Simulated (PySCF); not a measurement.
## Computed structure and properties of [Th(C7H7)Cl2]−

System: [Th(C7H7)Cl2]− (singlet); start: template (Cs). Method: PySCF 2.14.0, RKS r2SCAN, Th Stuttgart RSC 1997 with ECP60, C def2-SVP, H def2-SVP, Cl def2-SVP; non-relativistic Hamiltonian with scalar-relativistic core potentials where named; density fitting; no spin-orbit coupling.

Input of the relaxation:

```python
mol = gto.M(atom='''
Th     0.00000     0.00000    -0.15441
C      1.63000     0.00000     1.85319
C      1.01630     1.27440     1.85319
C     -0.36270     1.58910     1.85319
C     -1.46860     0.70720     1.85319
C     -1.46860    -0.70720     1.85319
C     -0.36270    -1.58910     1.85319
C      1.01630    -1.27440     1.85319
H      2.72000     0.00000     1.90319
H      1.69590     2.12660     1.90319
H     -0.60530     2.65180     1.90319
H     -2.45060     1.18020     1.90319
H     -2.45060    -1.18020     1.90319
H     -0.60530    -2.65180     1.90319
H      1.69590    -2.12660     1.90319
Cl     1.95980     0.00000    -1.90551
Cl    -1.95980     0.00000    -1.90551''',
    basis={'Th': 'Stuttgart RSC 1997', 'C': 'def2-SVP', 'H': 'def2-SVP', 'Cl': 'def2-SVP'},
    ecp={'Th': 'Stuttgart RSC 1997'},
    charge=-1, spin=0)
mf = dft.RKS(mol, xc='R2SCAN')
mf.grids.atom_grid = (50, 194)  # f atoms: unpruned, at least (60, 302)
mf = mf.density_fit()  # fitting sets: Th AutoAux, C def2-universal-JKFIT, H def2-universal-JKFIT, Cl def2-universal-JKFIT
mf.conv_tol = 1e-08; mf.max_cycle = 55
mf.kernel(dm0)  # dm0: converged density of the start geometry
# quasi-Newton relaxation in Cartesian coordinates to a largest gradient under 0.00045 Eh/bohr, steps kept in the point group
```

Run from Python with OMP_NUM_THREADS=4; the lines above give its settings. Where DIIS fails, smearing, a level shift and second-order steps follow.
It took 6.1 min on 4 threads of Arm Neoverse N1 (shared host), from the converged density of the start.

Course of the relaxation:

| step | energy above end (eV) | largest force component within the symmetry (eV/Å) |
| --- | --- | --- |
| 0 | 0.3023 | 0.748 |
| 1 | 0.0918 | 0.470 |
| 2 | 0.0155 | 0.175 |
| 3 | 0.0044 | 0.104 |
| 4 | 0.0007 | 0.088 |
| 5 | 0.0001 | 0.081 |
| 6 | 0.0000 | 0.065 |
| 7 | 0.0000 | 0.044 |
| 8 | 0.0000 | 0.021 |

Relaxed geometry (Cs):

```xyz
17

Th    0.0007    0.0000   -0.0862
C     1.6432    0.0000    1.9706
C     1.0325    1.2885    1.9106
C    -0.3710    1.6143    1.8806
C    -1.4835    0.7123    1.9519
C    -1.4835   -0.7123    1.9519
C    -0.3710   -1.6143    1.8806
C     1.0325   -1.2885    1.9106
H     2.7333    0.0000    1.8565
H     1.7183    2.1386    1.8243
H    -0.6162    2.6800    1.8210
H    -2.4690    1.1792    1.8431
H    -2.4690   -1.1792    1.8431
H    -0.6162   -2.6800    1.8210
H     1.7183   -2.1386    1.8243
Cl    2.0036    0.0000   -1.9377
Cl   -2.0029    0.0000   -1.9368
```

```
      contact      Å
Th1–C4 (C7H7)  2.571
Th1–Cl16 (Cl)  2.728
Th1–Cl17 (Cl)  2.727
```

On the finer grid (75, 302):

```yaml
HOMO: -0.39 eV
LUMO: 1.97 eV
Dipole_about_the_centre_of_mass: 0.35 D
Set_of_Mulliken_populations_of_Th1_outside_the_core_potential: s 4.30, p 12.39, d 12.18, f 1.05
D3_BJ_dispersion_energy_not_in_the_energies: -0.190 eV
```

```tsv
atom	Mulliken (e)	Löwdin (e)	spin (e)
Th1	0.08	-1.88	0.00
C2	-0.04	0.01	0.00
C3	-0.08	0.00	0.00
C4	-0.10	0.00	0.00
C5	-0.06	0.01	0.00
C6	-0.06	0.01	0.00
C7	-0.10	0.00	0.00
C8	-0.08	0.00	0.00
H9	0.02	0.06	0.00
H10	0.01	0.06	0.00
H11	0.01	0.05	0.00
H12	0.02	0.06	0.00
H13	0.02	0.06	0.00
H14	0.01	0.05	0.00
H15	0.01	0.06	0.00
Cl16	-0.33	0.22	0.00
Cl17	-0.33	0.22	0.00
```

No frequency check is given for this geometry.

Rigid scan of C7H7 along the line from its metal:

(distance to the ring centre (Å), energy (eV)): (1.66, 1.308), (1.76, 0.537), (1.86, 0.124), (1.96, 0.000), (2.06, 0.100), (2.16, 0.368), (2.26, 0.757), (2.41, 1.474)

Taking off one Cl (charge -1, singlet; the rest: singlet) in vacuum, both parts rigid, costs 4.41 eV; the small basis without counterpoise inflates it.

Rigid scan of Cl along the line from its metal:

```json
{"distance to Cl16 (Å)": "2.43", "energy (eV)": "0.530"}
{"distance to Cl16 (Å)": "2.53", "energy (eV)": "0.210"}
{"distance to Cl16 (Å)": "2.63", "energy (eV)": "0.048"}
{"distance to Cl16 (Å)": "2.73", "energy (eV)": "0.000"}
{"distance to Cl16 (Å)": "2.83", "energy (eV)": "0.033"}
{"distance to Cl16 (Å)": "2.93", "energy (eV)": "0.121"}
{"distance to Cl16 (Å)": "3.13", "energy (eV)": "0.396"}
{"distance to Cl16 (Å)": "3.43", "energy (eV)": "0.900"}
{"distance to Cl16 (Å)": "3.83", "energy (eV)": "1.545"}
{"distance to Cl16 (Å)": "4.33", "energy (eV)": "2.204"}
```

One start shape was tried, so this needn't be the lowest isomer.
